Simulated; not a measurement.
Reactions of `F[CH2][AlH][Br]`.

Program: an electronic-structure code. Geometries: PBE0-D4/def2-TZVP. ΔE: electronic, gas phase. CCSD(T)/CBS adds triple-zeta CCSD(T) − MP2 to the extrapolated MP2 energy (def2 sets, frozen cores). This one scheme is used for every species, atoms too. Functionals use def2-TZVPP. No spin–orbit coupling; open shells (•) take unrestricted orbitals. Spin–orbit coupling would lower the free atoms: a little for Al, C, F; clearly for Br. For Br outer-core shells are correlated without core-valence functions, so the limit isn't a true one: a few kJ/mol of doubt a bond, and 10 to 20 or more in all where bonds break to atoms. Scalar relativity is left out up to krypton. Each species was taken in one conformer, which may not be the lowest. Close contacts that the SMILES don't draw, and that count in the energies: Br···B 2.32 Å in `BCBr`.

```
                                                              reaction  MP2/CBS(def2) (eV)  ωB97M-V (eV)  HF/CBS(def2) (eV)  CCSD(T)/CBS(def2) (eV)
                            `F[CH2][AlH][Br]` → `[AlH2][Br]` + `[CH]F`                4.17          3.88               3.35                    3.89
                   `F[CH2][AlH][Br]` + CH₃OH → `C[O][AlH][CH2]F` + HBr                0.32          0.27               0.33                    0.30
                         `F[CH2][AlH][Br]` + H₂ → `F[CH2][AlH2]` + HBr                1.69          1.55               1.45                    1.58
              `F[CH2][AlH][Br]` + H–F → `[F][AlH][Br]` + fluoromethane               -2.21         -2.16              -2.43                   -2.18
                          `F[CH2][AlH][Br]` → `[AlH][Br]`• + `[CH2]F`•                3.43          3.36               2.17                    3.34
                        `F[CH2][AlH][Br]` → Al• + Br• + C• + F• + 3 H•               23.92         23.31              17.19                   23.40
`F[CH2][AlH][Br]` + `C[SiH3]` → `[SiH3][CH2][AlH][Br]` + fluoromethane               -0.48         -0.40              -0.42                   -0.44
                `F[CH2][AlH][Br]` → `[F][AlH][Br]` + `[CH2]` (triplet)                1.74          1.88               0.25                    1.74
               `F[CH2][AlH][Br]` + `BCOC` → `C[O][AlH][CH2]F` + `BCBr`               -0.22         -0.11               0.16                   -0.16
                 `F[CH2][AlH][Br]` + H₂ → `[AlH2][Br]` + fluoromethane               -0.42         -0.43              -0.75                   -0.45
```

Largest T1 diagnostic: 0.018, for Al•.

Wall-clock times of runs on species here (2 to 11 atoms): PBE0-D4/def2-TZVPP single point (18 runs), 0.05 to 4.3 s each; B97M-V/def2-TZVPP single point (16 runs), 0.15 to 12 s each; wB97M-V/def2-TZVPP single point (18 runs), 0.15 to 16 s each; CCSD(T)/def2-TZVPP single point (18 runs), 0.1 s to 3.8 min each; PBE0-D4/def2-TZVP relaxation (18 runs), 0.15 to 62 s each; PBE0-D4/def2-TZVP vibrational analysis (16 runs), 0.15 s to 2.5 min each. They ran on 2 to 4 threads of various AMD EPYC, Arm Neoverse and Intel Xeon processors (where recorded). Some hosts were shared, and the program was a development build.
